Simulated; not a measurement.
Cl4Se, singlet, at a GFN2-xTB geometry.

The program was given this input:
Input:
```yaml
crystal:
  periodic: [false, false, false]
  atoms:
    - {symbol: Se, position_ang: [-0.00300693, 0.00470149, 0.44248318]}
    - {symbol: Cl, position_ang: [1.06172155, -1.32656609, -0.82096840]}
    - {symbol: Cl, position_ang: [1.81230429, 1.45883554, 0.39654014]}
    - {symbol: Cl, position_ang: [-1.05027581, 1.30867012, -0.86332068]}
    - {symbol: Cl, position_ang: [-1.81773616, -1.45034255, 0.40278258]}
basis:
  gaussian:
    orbitals: def2-SVPD
hamiltonian:
  xc: {name: SVWN5}
```

Question: Give the total energy at the level SVWN5/def2-SVPD.

Answer: -4232.1899 Eh

Question: Estimate the number of basis functions that SVWN5/def2-SVPD returns for this input.

Answer: 149
